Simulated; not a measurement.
A set of 12 reactions (germylene extrusion), with CCSD(T)/CBS values in kJ/mol:

```tsv
reaction	ΔE
`C[O][Ge]([OH])([Cl])[Cl]` → Cl₂ + `C[O][Ge][OH]`	357.6
`[F][GeH2][SiH2]Cl` → `[F][GeH]` + `[SiH3]Cl`	119.6
`c1cc[c]([GeH2][c]2ccccc2)cc1` → `[GeH2]` + `c1ccc(-c2ccccc2)cc1`	161.4
`CC(C)[O][Ge]([Cl])([Cl])[O]C(C)C` → Cl₂ + `CC(C)[O][Ge][O]C(C)C`	360.3
`[F][GeH]([F])[GeH3]` → `[F][GeH3]` + `[F][GeH]`	160.5
`[F][GeH]([Cl])[O][SiH3]` → HCl + `[F][Ge][O][SiH3]`	108.3
`C[S][Ge]([CH3])([F])[F]` → `CF` + `C[S][Ge][F]`	213.5
`[Cl][Ge]([Cl])([Cl])[Br]` → Cl₂ + `[Cl][Ge][Br]`	344.3
`[F][GeH]([F])[GeH3]` → `[F][Ge][F]` + GeH₄	58.3
`[F][GeH]([Cl])[N]([SiH3])[SiH3]` → `[F][Ge][Cl]` + `[SiH3]N[SiH3]`	77.9
`[CH3][GeH2][Br]` → CH₄ + `[GeH][Br]`	102.2
`[CH3][GeH2][O]C=O` → `COC=O` + `[GeH2]`	286.7
```

Isolated molecules relaxed with PBE0-D4/def2-TZVP; ΔE leaves out vibrations. CCSD(T)/CBS is the MP2 limit (def2-TZVPP, def2-QZVPP) plus CCSD(T) − MP2 in def2-TZVPP, frozen cores. This one scheme is used for every species. Functionals use def2-TZVPP. B3LYP here is the variant with VWN-RPA as its local correlation; programs differ in this. For Br, Ge outer-core shells are correlated without core-valence functions, which leaves a few kJ/mol of doubt a bond. Scalar relativity is left out up to krypton. One conformer a species, not always the lowest.

Q: Give the mean, mean absolute and largest difference (level minus CCSD(T)/CBS, kJ/mol) for: r2SCAN-D4, B3LYP-D4, ωB97X-V, ωB97M-V, PBE, B3LYP, MP2/def2-TZVPP, SCS-MP2/def2-TZVPP, CCSD/def2-TZVPP, CCSD(T)/def2-TZVPP, HF/def2-QZVPP, HF/CBS(def2), MP2/CBS(def2), CCSD/CBS(def2). (Estimate.)

A: The calculation gave: 
```tsv
level	mean	mean absolute	largest
r2SCAN-D4	8.6	8.8	14.4
B3LYP-D4	-22.6	22.6	-31.4
ωB97X-V	6.7	7.4	16.4
ωB97M-V	-8.8	8.8	-17.0
PBE	-26.7	26.7	-46.9
B3LYP	-38.3	38.3	-52.8
MP2/def2-TZVPP	28.2	28.2	50.4
SCS-MP2/def2-TZVPP	13.4	13.4	29.9
CCSD/def2-TZVPP	10.3	10.6	22.1
CCSD(T)/def2-TZVPP	12.1	12.1	21.8
HF/def2-QZVPP	-7.9	20.1	-40.8
HF/CBS(def2)	-8.2	20.0	-41.1
MP2/CBS(def2)	16.1	16.1	28.5
CCSD/CBS(def2)	-1.8	2.3	-6.3
```

The largest T1 diagnostic in the set is 0.015, for `COC=O` (customary mark 0.02).

CCSD(T)/CBS is a level of theory with its own doubt, and the functionals carry their triple-zeta basis error, so these figures describe this set and don't rank the functionals.

Wall-clock times of runs on species here (2 to 25 atoms): PBE0-D4/def2-TZVPP single point (31 runs), 0.2 to 29 s each on 2 to 11 threads, plus one NVIDIA H100 GPU for 7 of the runs; B97M-V/def2-TZVPP single point (29 runs), 0.7 to 19 s each on 2 to 11 threads, plus one NVIDIA H100 GPU for 6 of the runs; CCSD(T)/def2-TZVPP single point (31 runs), 0.25 s to 5.6 min each on 2 to 11 threads, plus one NVIDIA H100 GPU for 10 of the runs; PBE0-D4/def2-TZVP vibrational analysis (25 runs), 1.5 s to 5.3 min each on 2 to 4 threads, plus one NVIDIA H100 GPU for 3 of the runs. They ran on various AMD EPYC, Arm Neoverse and Intel Xeon processors (where recorded). Some hosts and some GPUs were shared, and the program was a development build.
